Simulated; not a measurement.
## Relative stability

The two ends of one reaction step of C2H8BNO, closed shell (PBE0-D4/def2-TZVP).

A:

```
13
angstrom
B -0.1033 -0.1201 -0.1645
N 1.3501 0.0984 0.5762
O -0.0133 -1.2803 -0.9903
C -0.7667 -1.4514 0.2364
H 1.2747 0.6027 1.4542
C -0.7054 1.2776 -0.6142
H 1.9878 0.6082 -0.0302
H 1.7479 -0.8195 0.7531
H -1.8294 -1.6301 0.0760
H -0.3246 -2.1761 0.9259
H -0.8600 1.9764 0.2164
H -0.0774 1.7894 -1.3555
H -1.6800 1.1248 -1.0837
```

B:

B1  (0.608, 0.222, -0.007)
N2  (1.957, 0.617, 0.008)
O3  (0.364, -1.077, 0.373)
C4  (-0.938, -1.601, 0.403)
H5  (-1.580, -1.057, 1.105)
C6  (-0.542, 1.213, -0.434)
H7  (2.261, 1.538, -0.248)
H8  (2.695, -0.009, 0.279)
H9  (-1.410, -1.578, -0.585)
H10  (-0.875, -2.640, 0.730)
H11  (-0.169, 2.203, -0.703)
H12  (-1.100, 0.826, -1.292)
H13  (-1.273, 1.343, 0.371)
(Å)

Basis: def2-TZVPP; cores frozen in the correlated methods. B3LYP uses VWN-RPA correlation.

Q: Which structure is lower at CCSD(T), and by how much? (An estimate is asked for; the value comes from the calculation.)

A: The calculation gives: B, by 2.008 eV (electronic energy, against the other). By their contacts, A is C₂H₈BNO ([CH3][B]1([NH3])[CH2][O]1) and B is C₂H₈BNO ([CH3][O][B]([CH3])[NH2]).

All methods give the same order:

```csv
method,E(B) − E(A) (eV)
SPW92,-1.836
PBE-D4,-1.857
BLYP-D4,-2.065
r2SCAN-D4,-1.987
B97M-V,-2.022
PBE0-D4,-1.948
B3LYP-D4,-2.131
r2SCAN0-D4,-2.038
BHLYP-D4,-2.259
CAM-B3LYP-D4,-2.159
wB97X-V,-2.028
wB97M-V,-2.028
B2PLYP,-2.102
PBE-QIDH,-1.990
RPA on PBE,-1.977
HF,-2.506
MP2,-1.956
CCSD,-2.076
CCSD(T),-2.008
```

The T1 diagnostic stays at or below 0.012.

Labels in which every atom is bracketed show which atoms are joined, not bond orders.

For scale, one of the runs: CCSD(T)/def2-TZVPP, 267 basis functions, launched by `dft run in.yaml --threads 8 --pin off --events-out ev --progress --plain --max-ram 19148MiB`. Hardware: 8 CPU threads of an Intel Xeon Platinum 8488C, shared host. Wall time 55 s; peak host memory 7.2 GiB.
